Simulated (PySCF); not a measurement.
PySCF job for Ge(H)2(Et)(OH) (C₂H₈GeO), SMILES [GeH2]([OH])[CH2]C, PBE/def2-TZVP. The structure is a stationary point at PBE-D3(BJ)/def2-SVP. The structure was generated by enumeration, and PubChem lists no compound with its InChIKey, so it may never have been made. The values are those of a single conformer.

```python
import numpy as np
from pyscf import gto, scf, dft, lo
from pyscf.data import radii
from pyscf.prop.polarizability import rks as pol

mol = gto.M(
    atom='''
    Ge    0.52736696    0.40977194    0.17919910
    O     1.33976447   -1.15904823   -0.22374145
    C    -1.30612895    0.40268391   -0.54874034
    C    -2.11968059   -0.80758423   -0.08141643
    H     1.42448082    1.47826062   -0.49482693
    H     0.49743743    0.59247097    1.73097116
    H     1.04552315   -1.86081755    0.38444141
    H    -1.21413199    0.41827846   -1.65508299
    H    -1.79174633    1.35856598   -0.25658175
    H    -2.25410365   -0.81243907    1.02082902
    H    -3.13221972   -0.82897402   -0.53513654
    H    -1.61424082   -1.75625975   -0.35811228
    ''',
    basis='def2-TZVP',
    charge=0,
    spin=0,
    max_memory=1600,
    verbose=4,
)
mf = dft.RKS(mol, xc='pbe').density_fit(auxbasis='def2-universal-jkfit')
mf.grids.level = 3
mf.conv_tol = 1e-10
mf.max_cycle = 100
mf.kernel()
mf.analyze()

# [left out here: the lines that compute and print the populations, bond orders and multipoles]
```

Output:

```
PySCF version 2.14.0

[INPUT] verbose = 4
[INPUT] num. atoms = 12
[INPUT] num. electrons = 60
[INPUT] charge = 0
[INPUT] spin (= nelec alpha-beta = 2S) = 0
[INPUT] symmetry False subgroup None
[INPUT] Mole.unit = angstrom
[INPUT] Symbol           X                Y                Z      unit          X                Y                Z       unit  Magmom
[INPUT]  1 Ge     0.527366960000   0.409771940000   0.179199100000 AA    0.996579121544   0.774356740132   0.338637220769 Bohr   0.0
[INPUT]  2 O      1.339764470000  -1.159048230000  -0.223741450000 AA    2.531787919723  -2.190283719862  -0.422810063213 Bohr   0.0
[INPUT]  3 C     -1.306128950000   0.402683910000  -0.548740340000 AA   -2.468225998866   0.760962304669  -1.036968956101 Bohr   0.0
[INPUT]  4 C     -2.119680590000  -0.807584230000  -0.081416430000 AA   -4.005615786656  -1.526113017218  -0.153854754740 Bohr   0.0
[INPUT]  5 H      1.424480820000   1.478260620000  -0.494826930000 AA    2.691878619496   2.793507712530  -0.935087376759 Bohr   0.0
[INPUT]  6 H      0.497437430000   0.592470970000   1.730971160000 AA    0.940020506808   1.119607870055   3.271061421921 Bohr   0.0
[INPUT]  7 H      1.045523150000  -1.860817550000   0.384441410000 AA    1.975752410393  -3.516435537284   0.726488975842 Bohr   0.0
[INPUT]  8 H     -1.214131990000   0.418278460000  -1.655082990000 AA   -2.294376940173   0.790431733205  -3.127653564526 Bohr   0.0
[INPUT]  9 H     -1.791746330000   1.358565980000  -0.256581750000 AA   -3.385909848395   2.567317624351  -0.484869236062 Bohr   0.0
[INPUT] 10 H     -2.254103650000  -0.812439070000   1.020829020000 AA   -4.259638554882  -1.535287335196   1.929087267808 Bohr   0.0
[INPUT] 11 H     -3.132219720000  -0.828974020000  -0.535136540000 AA   -5.919037432762  -1.566533862180  -1.011261499847 Bohr   0.0
[INPUT] 12 H     -1.614240820000  -1.756259750000  -0.358112280000 AA   -3.050473048893  -3.318849931097  -0.676734131044 Bohr   0.0

nuclear repulsion = 291.99401854164
[...]
MO #134 energy= 2.57869005362995   occ= 0
MO #135 energy= 2.60248929810709   occ= 0
MO #136 energy= 2.63744697624289   occ= 0
MO #137 energy= 2.66763660360825   occ= 0
MO #138 energy= 2.71930958787359   occ= 0
MO #139 energy= 2.72603359645421   occ= 0
MO #140 energy= 2.75485279277273   occ= 0
MO #141 energy= 2.82240472955903   occ= 0
MO #142 energy= 2.82694655513059   occ= 0
MO #143 energy= 2.87423513048252   occ= 0
MO #144 energy= 2.88788662055986   occ= 0
MO #145 energy= 2.94124171145977   occ= 0
MO #146 energy= 2.99017349348079   occ= 0
MO #147 energy= 3.01093305129262   occ= 0
MO #148 energy= 3.06741394590473   occ= 0
MO #149 energy= 3.11238536577345   occ= 0
MO #150 energy= 3.13121054194629   occ= 0
MO #151 energy= 3.1782066167443    occ= 0
MO #152 energy= 3.21068114803941   occ= 0
MO #153 energy= 3.27170084452119   occ= 0
MO #154 energy= 3.29579527507295   occ= 0
MO #155 energy= 3.32344585419999   occ= 0
MO #156 energy= 3.36500841420986   occ= 0
MO #157 energy= 3.38838908850787   occ= 0
MO #158 energy= 3.49292043415414   occ= 0
MO #159 energy= 3.63598691238992   occ= 0
MO #160 energy= 3.67793615602158   occ= 0
MO #161 energy= 3.71287816138378   occ= 0
MO #162 energy= 3.80913473285268   occ= 0
MO #163 energy= 3.82567949227006   occ= 0
MO #164 energy= 3.88598565196482   occ= 0
MO #165 energy= 4.0962498163027    occ= 0
MO #166 energy= 4.18295921747479   occ= 0
MO #167 energy= 4.24060763032487   occ= 0
MO #168 energy= 4.26661635489729   occ= 0
MO #169 energy= 4.29803222534259   occ= 0
MO #170 energy= 4.38718988558157   occ= 0
MO #171 energy= 4.48813635319863   occ= 0
MO #172 energy= 4.66649213344231   occ= 0
MO #173 energy= 4.77818367729342   occ= 0
MO #174 energy= 5.0325164665553    occ= 0
MO #175 energy= 5.06001541612609   occ= 0
MO #176 energy= 5.15895253178754   occ= 0
MO #177 energy= 5.19798958892174   occ= 0
MO #178 energy= 5.28744332208507   occ= 0
MO #179 energy= 5.35839433040795   occ= 0
MO #180 energy= 5.85128548755279   occ= 0
MO #181 energy= 6.02965337238208   occ= 0
MO #182 energy= 6.24936832471516   occ= 0
MO #183 energy= 6.40355620842064   occ= 0
MO #184 energy= 6.41677204166246   occ= 0
MO #185 energy= 6.77604099239779   occ= 0
MO #186 energy= 6.87890244777532   occ= 0
MO #187 energy= 21.9386969307822   occ= 0
MO #188 energy= 21.9827414278264   occ= 0
MO #189 energy= 43.1547088519229   occ= 0
 ** Mulliken pop on meta-lowdin orthogonal AOs  **
 ** Mulliken pop  **
pop of  0 Ge 1s           1.99998
pop of  0 Ge 2s           1.99965
pop of  0 Ge 3s           1.99891
pop of  0 Ge 4s           1.14187
pop of  0 Ge 5s           0.00405
pop of  0 Ge 6s           0.00106
pop of  0 Ge 2px          1.99995
pop of  0 Ge 2py          1.99995
pop of  0 Ge 2pz          1.99995
pop of  0 Ge 3px          1.99978
pop of  0 Ge 3py          1.99978
pop of  0 Ge 3pz          1.99981
pop of  0 Ge 4px          0.71397
pop of  0 Ge 4py          0.58559
pop of  0 Ge 4pz          0.82987
pop of  0 Ge 5px          0.00876
pop of  0 Ge 5py          0.00708
pop of  0 Ge 5pz          0.00825
pop of  0 Ge 6px          0.00011
pop of  0 Ge 6py          0.00015
pop of  0 Ge 6pz          0.00014
pop of  0 Ge 3dxy         1.99881
pop of  0 Ge 3dyz         1.99899
pop of  0 Ge 3dz^2        1.99871
pop of  0 Ge 3dxz         1.99890
pop of  0 Ge 3dx2-y2      1.99895
pop of  0 Ge 4dxy         0.00456
pop of  0 Ge 4dyz         0.00432
pop of  0 Ge 4dz^2        0.00378
pop of  0 Ge 4dxz         0.00176
pop of  0 Ge 4dx2-y2      0.00424
pop of  0 Ge 5dxy         0.00160
pop of  0 Ge 5dyz         0.00236
pop of  0 Ge 5dz^2        0.00080
pop of  0 Ge 5dxz         0.00055
pop of  0 Ge 5dx2-y2      0.00145
pop of  0 Ge 6dxy         0.00075
pop of  0 Ge 6dyz         0.00041
pop of  0 Ge 6dz^2        0.00045
pop of  0 Ge 6dxz         0.00044
pop of  0 Ge 6dx2-y2      0.00033
pop of  0 Ge 4f-3         0.00064
pop of  0 Ge 4f-2         0.00018
pop of  0 Ge 4f-1         0.00026
pop of  0 Ge 4f+0         0.00078
pop of  0 Ge 4f+1         0.00014
pop of  0 Ge 4f+2         0.00019
pop of  0 Ge 4f+3         0.00064
pop of  1 O 1s            1.99993
pop of  1 O 2s            1.69088
pop of  1 O 3s            0.00359
pop of  1 O 4s            0.00074
pop of  1 O 5s            0.00005
pop of  1 O 2px           1.80969
pop of  1 O 2py           1.44620
pop of  1 O 2pz           1.73263
pop of  1 O 3px           0.00581
pop of  1 O 3py           0.00422
pop of  1 O 3pz           0.00506
pop of  1 O 4px           0.00021
pop of  1 O 4py           0.00020
pop of  1 O 4pz           0.00024
pop of  1 O 3dxy          0.00151
pop of  1 O 3dyz          0.00232
pop of  1 O 3dz^2         0.00188
pop of  1 O 3dxz          0.00289
pop of  1 O 3dx2-y2       0.00113
pop of  1 O 4dxy          0.00013
pop of  1 O 4dyz          0.00010
pop of  1 O 4dz^2         0.00016
pop of  1 O 4dxz          0.00030
pop of  1 O 4dx2-y2       0.00013
pop of  1 O 4f-3          0.00007
pop of  1 O 4f-2          0.00010
pop of  1 O 4f-1          0.00013
pop of  1 O 4f+0          0.00009
pop of  1 O 4f+1          0.00005
pop of  1 O 4f+2          0.00018
pop of  1 O 4f+3          0.00016
pop of  2 C 1s            1.99986
pop of  2 C 2s            1.06465
pop of  2 C 3s            0.00173
pop of  2 C 4s            0.00191
pop of  2 C 5s            0.00018
pop of  2 C 2px           1.13099
pop of  2 C 2py           1.06336
pop of  2 C 2pz           1.12375
pop of  2 C 3px           0.00173
pop of  2 C 3py           0.00199
pop of  2 C 3pz           0.00174
pop of  2 C 4px           0.00047
pop of  2 C 4py           0.00047
pop of  2 C 4pz           0.00033
pop of  2 C 3dxy          0.00054
pop of  2 C 3dyz          0.00057
pop of  2 C 3dz^2         0.00083
pop of  2 C 3dxz          0.00047
pop of  2 C 3dx2-y2       0.00078
pop of  2 C 4dxy          0.00037
pop of  2 C 4dyz          0.00006
pop of  2 C 4dz^2         0.00032
pop of  2 C 4dxz          0.00011
pop of  2 C 4dx2-y2       0.00015
pop of  2 C 4f-3          0.00004
pop of  2 C 4f-2          0.00003
pop of  2 C 4f-1          0.00003
pop of  2 C 4f+0          0.00089
pop of  2 C 4f+1          0.00005
pop of  2 C 4f+2          0.00003
pop of  2 C 4f+3          0.00062
pop of  3 C 1s            1.99985
pop of  3 C 2s            1.03617
pop of  3 C 3s            0.00203
pop of  3 C 4s            0.00089
pop of  3 C 5s            0.00004
pop of  3 C 2px           1.10054
pop of  3 C 2py           1.06534
pop of  3 C 2pz           1.11802
pop of  3 C 3px           0.00197
pop of  3 C 3py           0.00197
pop of  3 C 3pz           0.00172
pop of  3 C 4px           0.00065
pop of  3 C 4py           0.00039
pop of  3 C 4pz           0.00026
pop of  3 C 3dxy          0.00097
pop of  3 C 3dyz          0.00033
pop of  3 C 3dz^2         0.00111
pop of  3 C 3dxz          0.00039
pop of  3 C 3dx2-y2       0.00060
pop of  3 C 4dxy          0.00010
pop of  3 C 4dyz          0.00006
pop of  3 C 4dz^2         0.00020
pop of  3 C 4dxz          0.00016
pop of  3 C 4dx2-y2       0.00026
pop of  3 C 4f-3          0.00002
pop of  3 C 4f-2          0.00002
pop of  3 C 4f-1          0.00003
pop of  3 C 4f+0          0.00093
pop of  3 C 4f+1          0.00007
pop of  3 C 4f+2          0.00007
pop of  3 C 4f+3          0.00073
pop of  4 H 1s            1.05278
pop of  4 H 2s            0.00333
pop of  4 H 3s            0.00046
pop of  4 H 2px           0.00082
pop of  4 H 2py           0.00093
pop of  4 H 2pz           0.00050
pop of  5 H 1s            1.07491
pop of  5 H 2s            0.00326
pop of  5 H 3s            0.00086
pop of  5 H 2px           0.00008
pop of  5 H 2py           0.00013
pop of  5 H 2pz           0.00203
pop of  6 H 1s            0.65322
pop of  6 H 2s            0.00640
pop of  6 H 3s            0.00545
pop of  6 H 2px           0.00190
pop of  6 H 2py           0.00084
pop of  6 H 2pz           0.00155
pop of  7 H 1s            0.87140
pop of  7 H 2s            0.00393
pop of  7 H 3s            0.00233
pop of  7 H 2px           0.00016
pop of  7 H 2py           0.00006
pop of  7 H 2pz           0.00056
pop of  8 H 1s            0.87360
pop of  8 H 2s            0.00351
pop of  8 H 3s            0.00223
pop of  8 H 2px           0.00027
pop of  8 H 2py           0.00044
pop of  8 H 2pz           0.00013
pop of  9 H 1s            0.88409
pop of  9 H 2s            0.00335
pop of  9 H 3s            0.00221
pop of  9 H 2px           0.00009
pop of  9 H 2py           0.00007
pop of  9 H 2pz           0.00056
pop of  10 H 1s           0.87619
pop of  10 H 2s           0.00360
pop of  10 H 3s           0.00227
pop of  10 H 2px          0.00046
pop of  10 H 2py          0.00010
pop of  10 H 2pz          0.00014
pop of  11 H 1s           0.88222
pop of  11 H 2s           0.00421
pop of  11 H 3s           0.00231
pop of  11 H 2px          0.00015
pop of  11 H 2py          0.00048
pop of  11 H 2pz          0.00012
 [note: PySCF takes these on meta-Lowdin orbitals]
 ** Mulliken atomic charges  **
charge of    0Ge =      0.67640
charge of    1O =     -0.71078
charge of    2C =     -0.39905
charge of    3C =     -0.33587
charge of    4H =     -0.05882
charge of    5H =     -0.08127
charge of    6H =      0.33064
charge of    7H =      0.12156
charge of    8H =      0.11982
charge of    9H =      0.10964
charge of   10H =      0.11723
charge of   11H =      0.11051
Dipole moment(X, Y, Z, Debye): -1.68089,  0.10428,  0.74403
Mulliken charges [ 0.3374 -0.5353 -0.2825 -0.3782 -0.0123 -0.0338  0.2986  0.1247  0.1175
  0.1208  0.1254  0.1177] spin [0. 0. 0. 0. 0. 0. 0. 0. 0. 0. 0. 0.]
lowdin charges [ 0.3765 -0.256  -0.4647 -0.3515 -0.0525 -0.0624  0.1628  0.1419  0.1392
  0.1225  0.1223  0.122 ] spin [0. 0. 0. 0. 0. 0. 0. 0. 0. 0. 0. 0.]
meta_lowdin charges [ 0.6764 -0.7108 -0.3991 -0.3359 -0.0588 -0.0813  0.3306  0.1216  0.1198
  0.1096  0.1172  0.1105] spin [0. 0. 0. 0. 0. 0. 0. 0. 0. 0. 0. 0.]
IAO charges [ 0.7905 -0.7427 -0.5055 -0.4178 -0.0845 -0.1087  0.3475  0.1504  0.148
  0.1374  0.1467  0.1386] spin [0. 0. 0. 0. 0. 0. 0. 0. 0. 0. 0. 0.]
bond order Ge1-O2: Mayer 1.052, Wiberg (Lowdin) 1.466
bond order Ge1-C3: Mayer 0.903, Wiberg (Lowdin) 1.118
bond order Ge1-C4: Mayer 0.018, Wiberg (Lowdin) 0.159
bond order C3-C4: Mayer 0.999, Wiberg (Lowdin) 1.345
bond order Ge1-H5: Mayer 0.930, Wiberg (Lowdin) 0.931
bond order Ge1-H6: Mayer 0.897, Wiberg (Lowdin) 0.925
bond order O2-H7: Mayer 0.897, Wiberg (Lowdin) 1.052
bond order C3-H8: Mayer 0.936, Wiberg (Lowdin) 0.855
bond order C3-H9: Mayer 0.930, Wiberg (Lowdin) 0.858
bond order C4-H10: Mayer 0.965, Wiberg (Lowdin) 0.906
bond order C4-H11: Mayer 0.960, Wiberg (Lowdin) 0.904
bond order C4-H12: Mayer 0.966, Wiberg (Lowdin) 0.904
dipole / D [-1.6809  0.1043  0.744 ] traceless quadrupole (Buckingham) / D A [[-3.4329  1.0667  2.2176]
 [ 1.0667  3.397  -3.2524]
 [ 2.2176 -3.2524  0.0359]]
ESP charges [ 0.3971 -0.6115 -0.0485 -0.2625 -0.0597 -0.101   0.3774  0.0585  0.0287
  0.0753  0.0738  0.0723]
Isotropic polarizability 61.7223499315
Polarizability anisotropy 10.4736764999
 [note: in bohr^3; this figure uses only the diagonal elements in this frame. The true anisotropy is larger, as it also takes in the off-diagonal ones: xy 3.83, xz 1.91, yz -0.40]
```

Self-consistency was reached.

Cost: about 100 core-seconds (a rough figure).
